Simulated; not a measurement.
Reactions of `[F][GaH][Cl]`.

Calculated with an electronic-structure code (gas phase, PBE0-D4/def2-TZVP geometries, no zero-point term in ΔE). CCSD(T)/CBS adds triple-zeta CCSD(T) − MP2 to the extrapolated MP2 energy (def2 sets, frozen cores). This one scheme is used for every species, atoms too. DFT in def2-TZVPP. Open shells (•) are unrestricted, without spin–orbit coupling. Spin–orbit coupling would lower the free atoms: a little for Cl, F; clearly for Ga. Bonds to Ga, Se are less sure, by a few kJ/mol each and by 10 to 20 or more in all where they break to atoms, as the def2 sets lack core-valence functions. Scalar relativity is left out up to krypton. One conformer a species, not always the lowest.

```json
{"reaction": "`[F][GaH][Cl]` + `NCN` → `NC[NH][GaH][Cl]` + H–F", "CCSD(T)/CBS(def2) (kcal/mol)": "6.0"}
{"reaction": "`[F][GaH][Cl]` + H₂S → `[SH][GaH][Cl]` + H–F", "CCSD(T)/CBS(def2) (kcal/mol)": "-2.9"}
{"reaction": "`[F][GaH][Cl]` → Cl• + F• + Ga• + H•", "CCSD(T)/CBS(def2) (kcal/mol)": "273.2"}
{"reaction": "`[F][GaH][Cl]` + H₂O → `[OH][GaH][F]` + HCl", "CCSD(T)/CBS(def2) (kcal/mol)": "?"}
{"reaction": "`[F][GaH][Cl]` → F• + `[Cl][GaH]`•", "CCSD(T)/CBS(def2) (kcal/mol)": "134.0"}
{"reaction": "`[F][GaH][Cl]` + H–F → `[F][GaH][F]` + HCl", "CCSD(T)/CBS(def2) (kcal/mol)": "8.3"}
{"reaction": "`[F][GaH][Cl]` + H₂O → `[OH][GaH][Cl]` + H–F", "CCSD(T)/CBS(def2) (kcal/mol)": "?"}
{"reaction": "`[F][GaH][Cl]` + H₂ → `[Cl][GaH2]` + H–F", "CCSD(T)/CBS(def2) (kcal/mol)": "16.0"}
{"reaction": "`[F][GaH][Cl]` + `N=C=O` → `O=C=[N][GaH][Cl]` + H–F", "CCSD(T)/CBS(def2) (kcal/mol)": "?"}
{"reaction": "`[F][GaH][Cl]` + `[SiH3][SeH]` → `[SiH3][Se][GaH][Cl]` + H–F", "CCSD(T)/CBS(def2) (kcal/mol)": "-7.7"}
```

**Question.** Fill in the missing values. (An estimate is asked.)

**Answer.** The program gave: `[F][GaH][Cl]` + H₂O → `[OH][GaH][F]` + HCl: +14.2 kcal/mol; `[F][GaH][Cl]` + H₂O → `[OH][GaH][Cl]` + H–F: +4.5 kcal/mol; `[F][GaH][Cl]` + `N=C=O` → `O=C=[N][GaH][Cl]` + H–F: -0.5 kcal/mol.

Largest T1 diagnostic: 0.018, for `N=C=O`.

Wall times of runs on species here (2 to 11 atoms): PBE0-D4/def2-TZVPP single point (18 runs), 0.05 to 8.1 s each on 2 to 4 threads; CCSD(T)/def2-TZVPP single point (18 runs), 0.1 s to 4.1 min each on 2 to 4 threads, plus one NVIDIA H100 GPU for 2 of the runs; PBE0-D4/def2-TZVP relaxation (18 runs), 0.15 to 52 s each on 2 to 4 threads, plus one NVIDIA H100 GPU for one of the runs; PBE0-D4/def2-TZVP vibrational analysis (17 runs), 0.15 s to 3.1 min each on 2 to 4 threads, plus one NVIDIA H100 GPU for one of the runs. They ran on various AMD EPYC and Arm Neoverse processors (where recorded). Some hosts and some GPUs were shared, and the program was a development build.
